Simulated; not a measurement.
`C[N]([GeH3])[SiH2]O` + `CN[SiH2]F` → `CN([SiH2]O)[SiH2]F` + `C[NH][GeH3]`  (ligand exchange at the Si–N bond)

Program: an electronic-structure code. Geometries: PBE0-D4/def2-TZVP. ΔE: electronic, gas phase. CCSD(T)/CBS adds triple-zeta CCSD(T) − MP2 to the extrapolated MP2 energy (def2 sets, frozen cores). Functionals use def2-TZVPP. For Ge outer-core shells are correlated without core-valence functions, which leaves a few kJ/mol of doubt a bond. Scalar relativity is left out up to krypton. Each species was taken in one conformer, which may not be the lowest.

Problem. Is it downhill or uphill in electronic energy at CCSD(T)/CBS, and by how much? (Best estimate.)

Solution. Computed: Uphill: ΔE = +5.4 kJ/mol.

Problem. What do these levels give: PBE-D4, PBE0-D4, r2SCAN, HF/def2-TZVPP, SCS-MP2/def2-TZVPP, SCS-MP2/def2-QZVPP? (An estimate is asked.)

Solution. Computed: PBE-D4 5.5, PBE0-D4 5.5, r2SCAN 4.6, HF/def2-TZVPP 5.1, SCS-MP2/def2-TZVPP 6.0, SCS-MP2/def2-QZVPP 5.8 kJ/mol.

Largest T1 diagnostic among the species: 0.012.

Wall-clock times of runs on species here: PBE0-D4/def2-TZVP vibrational analysis (3 runs), 2.8 to 3.2 min each. They ran on 2 threads of AMD EPYC 7R13 (where recorded), plus one NVIDIA H100 GPU for one of the runs. Some shared hosts and GPUs; development build.
